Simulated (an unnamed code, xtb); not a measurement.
One start, two levels: C3H5BN (charge +1), drawn as [H]/B=C\C=N\[CH2+].

```xyz
10

C      0.4973     0.7884    -1.2815
C     -0.0311    -0.2899    -0.4674
N      0.3567    -0.3791     0.7434
C     -0.1166    -1.4078     1.6018
B      0.0444     2.2016    -1.0736
H      1.2220     0.6854    -2.0665
H     -0.7395    -0.9983    -0.8893
H     -1.1136    -1.8451     1.5029
H      0.5517    -1.7554     2.3747
H     -0.6713     3.0003    -0.4446
```
Charge +1, spin multiplicity 1.

With GFN2-xTB (xtb) the first stationary point (minimum) lies 62.5 kcal/mol below the start; the intended bonds are there; point group Cs.

Problem. What does PBE0-D3(BJ)/def2-TZVP, restricted as run in the unnamed code give from the same start?

Solution. The same connectivity: the first stationary point (minimum) lies 66.9 kcal/mol below the start; the intended bonds are there; point group Cs.
Bonds (Å): C1–C2 1.410, C1–B5 1.402, C1–H6 1.093, C2–N3 1.270, C2–H7 1.091, N3–C4 1.239, C4–H8 1.092, C4–H9 1.092, B5–H10 1.173; angles (°): C2–C1–B5 132.2, C2–C1–H6 115.0, B5–C1–H6 112.8, C1–C2–N3 127.1, C1–C2–H7 118.7, N3–C2–H7 114.2, C2–N3–C4 177.6, N3–C4–H8 120.4, N3–C4–H9 120.4, H8–C4–H9 119.3, C1–B5–H10 176.7. PBE0-D3(BJ): Another start of this set ends 50.5 kcal/mol lower at this level (B1C=CC=[NH+]1; Cs). Bonds are judged by distance (1.2 times the sum of covalent radii, 1.32 for bridging hydrogen, 1.5 where pieces are held stiffly; atoms across a flat four-ring of two O, N, S or halogen bridges, and doubly bridged s-block atoms, are not joined).
